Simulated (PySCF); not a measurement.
In(F)2(Cl)(NH3) (ClF₂H₃InN), SMILES N.[F][In]([F])[Cl] (of its parts, which are bonded in the computed structure), neutral, multiplicity 1.

Coordinates come from a B3LYP-D3(BJ)/def2-SVP optimisation. The structure was generated by enumeration; whether it is a known compound was not checked. The def2 effective core potentials stand for the cores of In; spin–orbit coupling is left out.

Level of theory: B3LYP-D3(BJ)/def2-SVP in PySCF 2.14.0.

Frequencies are harmonic and unscaled.

Task: Give all harmonic wavenumbers and intensities. (Estimate from the structure and the level; the computed values follow.)

Result: 
```tsv
mode	ν (cm⁻¹)	IR (km/mol)	Raman (Å⁴/amu)	depolarisation	moving atoms (share of kinetic energy)
1	58	2.9	0.8	0.75	F 42 %, N 31 %, H 19 %
2	61	3.7	1.2	0.74	N 43 %, Cl 22 %, H 21 %, In 8 %
3	101	10.5	1.7	0.75	F 50 %, Cl 33 %, In 15 %
4	126	27.2	1.2	0.73	F 85 %, In 11 %
5	139	54.9	0.4	0.75	F 61 %, In 27 %, Cl 8 %
6	153	0.3	0.0	–	H 98 %
7	347	7.4	2.4	0.07	N 70 %, H 17 %, In 12 %
8	362	26.6	8.9	0.20	Cl 78 %, In 18 %
9	581	2.2	4.6	0.09	H 47 %, F 43 %, N 9 %
10	585	3.7	1.3	0.75	H 65 %, F 21 %, N 13 %
11	595	94.9	5.4	0.06	F 49 %, H 37 %, In 9 %
12	618	102.0	1.8	0.75	F 62 %, In 18 %, H 17 %
13	1161	166.5	0.5	0.38	H 82 %, N 17 %
14	1615	25.7	6.6	0.75	H 95 %
15	1622	25.3	6.9	0.75	H 95 %
16	3454	27.6	89.4	0.00	H 98 %
17	3577	62.9	42.9	0.75	H 92 %, N 8 %
18	3585	56.5	40.7	0.75	H 92 %, N 8 %
```
